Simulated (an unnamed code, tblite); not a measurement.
Cost and result up the ladder for AlMe2F (C₂H₆AlF) (10 atoms). Charge 0, multiplicity 1. Geometry: PBE-D4/def2-SVP.

```
atom   x (Å)   y (Å)   z (Å)
 Al1   0.542   0.129  -0.372
  C2   0.404  -1.653   0.427
  H3  -0.480  -2.196   0.028
  H4   0.260  -1.588   1.527
  H5   1.300  -2.277   0.235
  C6  -0.774   1.564  -0.175
  H7  -0.825   1.907   0.881
  H8  -1.795   1.213  -0.438
  H9  -0.541   2.446  -0.805
 F10   1.910   0.455  -1.307
```

The unnamed code on 4 threads of Arm Neoverse V2 on a shared host; xTB runs through tblite. Times are rough, summed over both states, and most runs start from the orbitals of an earlier one. PBE0-D4/def2-TZVP serves as the yardstick here, not as an exact answer. The other state is a doublet.

The xTB rows come from tblite.

Raw xTB energies of ions are shifted by several eV.

```tsv
level	functions	wall time
GFN2-xTB	27	-
GFN1-xTB	33	-
PBE-D4/def2-TZVP	166	3.1 s
PBE0-D4/def2-TZVP (with forces)	166	4.5 s
r2SCAN-D4/def2-TZVP	166	6.8 s
```

Question: Estimate what each level gives for the vertical IE (eV).

Answer: 
| level | vertical IE (eV) | difference from PBE0-D4/def2-TZVP (eV) |
| --- | --- | --- |
| GFN2-xTB | 13.57 | 3.49 |
| GFN1-xTB | 14.51 | 4.43 |
| PBE-D4/def2-TZVP | 9.79 | -0.28 |
| PBE0-D4/def2-TZVP (with forces) | 10.08 | 0.00 |
| r2SCAN-D4/def2-TZVP | 9.89 | -0.18 |
